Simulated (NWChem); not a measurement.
```tsv
	SMILES	formula	geometry optimised at
A	C#C[Si@H]([SiH3])F	C2H5FSi2	PBE0/def2-SVP
B	N[SiH](O[SiH3])N	Si2N2H8O	B3LYP/6-31G* (spherical d)
C	CO/C=N/[SiH3]	C2H7NOSi	PBE0/def2-SVP
D	C=C(F)CC	C4H7F	PBE-D3(BJ)/def2-SVP
```

Problem. Rank by dipole moment, lowest first, as NWChem gives it at Hartree-Fock/6-31G*. Flexible species stand in one conformer each, which need not be the lowest.

Solution. C (0.91 D), B (1.26 D), D (1.66 D), A (2.01 D)
